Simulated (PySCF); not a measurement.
**Substituent effects on heavy-element NMR**

GIAO PBE0/pcSseg-1 with x2c-TZVPall-2c (s decontracted) on the heavy atoms, X2C, PBE0-D3(BJ)/def2-SVP geometries, gas phase, PySCF. M is the heaviest atom of each compound, L the lightest kind of atom bonded to it; the spin change is spin–orbit less spin-free X2C; one conformer each, equivalent atoms averaged; a dash stands where the basis or a missing run makes a value unusable.

Known, with spin–orbit coupling:
```json
{"compound": "cis-PdCl2(PF3)2", "M": "Pd", "σ(M), ppm": "1191", "δ(M), ppm (reference)": "-3034 (PdCl6(2-))", "L": "P", "σ(L), ppm": "230.0", "spin change at L, ppm": "+45.6", "size of Vzz(M), au": "0.66"}
```

Question: Fill in the table for: trans-Pd(CN)2(PF3)2; trans-PdMe2(PF3)2.

Answer: 
| compound | M | σ(M), ppm | δ(M), ppm (reference) | L | σ(L), ppm | spin change at L, ppm | size of Vzz(M), au |
| --- | --- | --- | --- | --- | --- | --- | --- |
| trans-Pd(CN)2(PF3)2 | Pd | 1495 | -3337 (PdCl6(2-)) | C | 77.6 | +13.5 | 1.55 |
| trans-PdMe2(PF3)2 | Pd | 1769 | -3610 (PdCl6(2-)) | C | 196.5 | +5.2 | 2.31 |

Run times: 6 timed runs behind this (inputs of 11 to 17 atoms) took 2.3 to 21 min of wall time each (median 6.7 min), on one thread of Arm Neoverse V2 or Intel Xeon 6975P-C. The hosts were shared, so the times are rough.
